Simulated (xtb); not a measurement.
xtb input (GFN1-xTB):

```bash
xtb mol.xyz --gfn 1 --sp --chrg 1 --uhf 1
```
mol.xyz:
```
3

Si    -0.61958267     0.64186618     0.77921080
Br     0.66414141    -0.66287452    -0.32448800
F     -1.61897689     1.57938686     0.04979212
```

Output:

```
           -------------------------------------------------
          |                Calculation Setup                |
           -------------------------------------------------

           -------------------------------------------------
          |                 G F N 1 - x T B                 |
           -------------------------------------------------

        Reference                      10.1021/acs.jctc.7b00118
      * Hamiltonian:
        H0-scaling (s, p, d)           1.850000    2.250000    2.000000
        zeta-weighting                 0.000000
      * Dispersion:
        s8                             2.400000
        a1                             0.630000
        a2                             5.000000
        s9                             0.000000
      * Repulsion:
        kExp                           1.500000
        rExp                           1.000000
      * Coulomb:
        alpha                          2.000000
        third order                    atomic
        anisotropic                    false
      * Halogen bond correction:
        rad-scale                      1.300000
        damping                        0.440000

          ...................................................
          :                      SETUP                      :
          :.................................................:
          :  # basis functions                  24          :
          :  # atomic orbitals                  22          :
          :  # shells                            8          :
          :  # electrons                        17          :
          :  # halogen bonds                     0          :
          :  max. iterations                   250          :
          :  Hamiltonian                  GFN1-xTB          :
          :  restarted?                      false          :
          :  GBSA solvation                  false          :
          :  PC potential                    false          :
          :  electronic temp.          300.0000000     K    :
          :  accuracy                    1.0000000          :
          :  -> integral cutoff          0.2500000E+02      :
          :  -> integral neglect         0.1000000E-07      :
          :  -> SCF convergence          0.1000000E-05 Eh   :
          :  -> wf. convergence          0.2000000E-04 e    :
          :  Broyden damping             0.4000000          :
          :  net charge                          1          :
          :  unpaired electrons                  1          :
          ...................................................

 iter      E             dE          RMSdq      gap      omega  full diag
   1    -10.1402857 -0.101403E+02  0.103E+01    3.74       0.0  T
   2     -9.9938661  0.146420E+00  0.919E+00    3.04       1.0  T
   3    -10.3588617 -0.364996E+00  0.507E+00    4.22       1.0  T
   4    -10.4732012 -0.114340E+00  0.861E-01    3.84       1.0  T
   5    -10.4795943 -0.639309E-02  0.190E-01    3.90       1.0  T
   6    -10.4794512  0.143061E-03  0.180E-01    3.92       1.0  T
   7    -10.4796250 -0.173797E-03  0.156E-02    3.91       3.7  T
   8    -10.4796262 -0.113545E-05  0.269E-03    3.91      21.5  T
   9    -10.4796262  0.956245E-09  0.103E-03    3.91      56.1  T
  10    -10.4796262 -0.308882E-08  0.212E-04    3.91     272.3  T
  11    -10.4796262 -0.273191E-09  0.517E-05    3.91    1115.9  T
  12    -10.4796262 -0.104379E-10  0.423E-07    3.91  100000.0  T

   *** convergence criteria satisfied after 12 iterations ***

         #    Occupation            Energy/Eh            Energy/eV
      -------------------------------------------------------------
         1        2.0000           -1.1133483             -30.2957
       ...           ...                  ...                  ...
         3        2.0000           -0.8656914             -23.5567
         4        2.0000           -0.8171661             -22.2362
         5        2.0000           -0.8165586             -22.2197
         6        2.0000           -0.7929450             -21.5771
         7        2.0000           -0.7527277             -20.4828
         8        2.0000           -0.7494179             -20.3927
         9        1.0000           -0.6696457             -18.2220 (HOMO)
        10                         -0.5260269             -14.3139 (LUMO)
        11                         -0.4765297             -12.9670
        12                         -0.4453917             -12.1197
        13                         -0.4126442             -11.2286
        14                         -0.4078108             -11.0971
       ...                                ...                  ...
        22                          0.7214766              19.6324
      -------------------------------------------------------------
                  HL-Gap            0.1436188 Eh            3.9081 eV
             Fermi-level           -0.6536841 Eh          -17.7876 eV

 SCC (total)                   0 d,  0 h,  0 min,  0.006 sec
 SCC setup                      ...        0 min,  0.000 sec (  2.473%)
 Dispersion                     ...        0 min,  0.000 sec (  0.728%)
 classical contributions        ...        0 min,  0.000 sec (  0.510%)
 integral evaluation            ...        0 min,  0.002 sec ( 26.183%)
 iterations                     ...        0 min,  0.002 sec ( 38.439%)
 molecular gradient             ...        0 min,  0.002 sec ( 28.196%)
 printout                       ...        0 min,  0.000 sec (  3.127%)

         :::::::::::::::::::::::::::::::::::::::::::::::::::::
         ::                     SUMMARY                     ::
         :::::::::::::::::::::::::::::::::::::::::::::::::::::
         :: total energy             -10.433017097809 Eh    ::
         :: gradient norm              0.075805926523 Eh/a0 ::
         :: HOMO-LUMO gap              3.908066008909 eV    ::
         ::.................................................::
         :: SCC energy               -10.479626163333 Eh    ::
         :: -> electrostatic           0.116641056290 Eh    ::
         :: repulsion energy           0.047362428437 Eh    ::
         :: dispersion energy         -0.000753362913 Eh    ::
         :: halogen bond corr.         0.000000000000 Eh    ::
         :: add. restraining           0.000000000000 Eh    ::
         :: total charge               1.000000000000 e     ::
         :::::::::::::::::::::::::::::::::::::::::::::::::::::

           -------------------------------------------------
          |                Property Printout                |
           -------------------------------------------------

    * Orbital Energies and Occupations

         #    Occupation            Energy/Eh            Energy/eV
      -------------------------------------------------------------
         1        2.0000           -1.1133483             -30.2957
         2        2.0000           -1.0216263             -27.7999
         3        2.0000           -0.8656914             -23.5567
         4        2.0000           -0.8171661             -22.2362
         5        2.0000           -0.8165586             -22.2197
         6        2.0000           -0.7929450             -21.5771
         7        2.0000           -0.7527277             -20.4828
         8        2.0000           -0.7494179             -20.3927
         9        1.0000           -0.6696457             -18.2220 (HOMO)
        10                         -0.5260269             -14.3139 (LUMO)
        11                         -0.4765297             -12.9670
        12                         -0.4453917             -12.1197
        13                         -0.4126442             -11.2286
        14                         -0.4078108             -11.0971
Note: The following floating-point exceptions are signalling: IEEE_DENORMAL
normal termination of xtb
        15                         -0.3872153             -10.5367
        16                         -0.3588141              -9.7638
        17                         -0.2899870              -7.8909
        18                         -0.2658937              -7.2353
        19                         -0.0916823              -2.4948
        20                         -0.0770087              -2.0955
       ...                                ...                  ...
        22                          0.7214766              19.6324
      -------------------------------------------------------------
                  HL-Gap            0.1436188 Eh            3.9081 eV
             Fermi-level           -0.6536841 Eh          -17.7876 eV

  Mulliken/CM5 charges         n(s)   n(p)   n(d)
     1Si    0.85905  0.76032   1.478  0.858  0.805
     2Br    0.20384  0.27782   1.908  4.875  0.013
     3F    -0.06289 -0.03815   1.746  5.317  0.000

Wiberg/Mayer (AO) data.
largest (>0.10) Wiberg bond orders for each atom

 ---------------------------------------------------------------------------
     #   Z sym  total        # sym  WBO       # sym  WBO       # sym  WBO
 ---------------------------------------------------------------------------
     1  14 Si   3.131 --     2 Br   1.626     3 F    1.505
     2  35 Br   1.705 --     1 Si   1.626
     3   9 F    1.583 --     1 Si   1.505
 ---------------------------------------------------------------------------

Topologies differ in total number of bonds
Writing topology from bond orders to xtbtopo.mol

 dipole moment from electron density (au)
     X       Y       Z
  -0.7625   0.8269   1.7092  total (Debye):    5.201

           -------------------------------------------------
          | TOTAL ENERGY              -10.433017097809 Eh   |
          | GRADIENT NORM               0.075805926523 Eh/α |
          | HOMO-LUMO GAP               3.908066008909 eV   |
           -------------------------------------------------

------------------------------------------------------------------------
------------------------------------------------------------------------
 total:
 SCF:
```
